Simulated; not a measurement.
Input:

```yaml
crystal:
  periodic: [false, false, false]
  atoms:
    - { symbol: Sn, position_ang: [-0.8658, -0.343, -0.8235] }
    - { symbol: "N", position_ang: [1.5118, 0.2618, -0.6021] }
    - { symbol: H, position_ang: [-0.2453, -0.8004, -2.3487] }
    - { symbol: H, position_ang: [-1.9449, -1.7323, -0.6104] }
    - { symbol: H, position_ang: [-1.9808, 0.8762, -1.3584] }
    - { symbol: H, position_ang: [1.3553, 0.551, 0.6846] }
    - { symbol: As, position_ang: [-0.1688, 0.5927, 1.9545] }
    - { symbol: H, position_ang: [2.2403, -0.4404, -0.6575] }
    - { symbol: H, position_ang: [1.8812, 1.0991, -1.0353] }
    - { symbol: H, position_ang: [-1.6035, 0.7566, 2.3577] }
    - { symbol: H, position_ang: [-0.1794, -0.8214, 2.439] }
magnetization:
  spin_polarized: true
basis:
  gaussian: { orbitals: def2-SVP }
hamiltonian:
  xc: pbe0
  dispersion: d4
relax:
  f_tol: 0.15
  max_steps: 25
  restrain:
    - { distance: [0, 6], at: 3.88, k: 30.0 }
    - { distance: [5, 1], at: 2.32, k: 30.0 }
    - { distance: [0, 1], at: 2.1, k: 30.0 }
    - { distance: [5, 6], at: 1.5, k: 30.0 }
```

Command:

```bash
$ dft run input.yaml --threads 4 --pin off --max-ram 5120MiB --backend cpu --events-out ev --progress --plain --runs-dir out
```

Hardware: 4 threads of Arm Neoverse N1 (shared host).

Question: Roughly how long does this run take, and how much memory?

Answer: 57 s, with a peak of 0.42 GiB, for 10 ionic steps.
